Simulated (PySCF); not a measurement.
## Simulated characterisation data

All values are calculated (PySCF 2.14): shielding tensors at PBE0/pcSseg-1 (GIAO), geometry: GFN2-xTB. Non-relativistic Hamiltonian, isolated molecule, fast rotation and ring inversion assumed for equivalent nuclei, one conformer.

Shifts are taken against calculated references (same method and geometry level): TMS for $^{1}$H (31.72 ppm) and $^{13}$C (186.93 ppm). Where no couplings were computed, multiplicities follow the n + 1 count of equivalent neighbours, and m marks all less simple cases (inequivalent or close neighbours, rings, F or P nearby). Shifts are as computed. Against solution values, carbons near 30 ppm lie about +3 ppm off and those near 130 ppm about +5 ppm. Of 1211 compounds with measured shifts, 218 miss one by over three times the rms of a fit or turn the order of signals round; such compounds aren't used in these exercises. OH and NH positions are gas-phase values without hydrogen bonding to other molecules.

Compound 1 (C5H9NO). $^{1}$H NMR (500 MHz, computed): δ 2.07 (s, 3H), 2.01 (s, 3H), 1.93 (s, 3H). $^{13}$C{$^{1}$H} NMR (computed): δ 179.5, 164.7, 29.6, 27.2, 24.6. Structure: SMILES CC(=O)N=C(C)C.

Compound 2 (C2H8O2Si3). $^{1}$H NMR (500 MHz, computed): δ 5.60 (m, 1H), 5.23 (s, 3H), 4.38 (m, 1H), 4.13 (m, 1H), 2.24 (br s, 1H), 1.92 (m, 1H). $^{13}$C{$^{1}$H} NMR (computed): δ 106.4, 83.5. Structure: `C#C[SiH2][Si@@H](O)O[SiH3]`.

Of two timed runs behind this (PBE0/pcSseg-1 NMR shielding; inputs of 15 to 16 atoms), the shorter needed 20 s of wall time and the longer 80 s, on one thread of Arm Neoverse V2 or Intel Xeon at 2.5 GHz. The hosts were shared, so the times are rough.
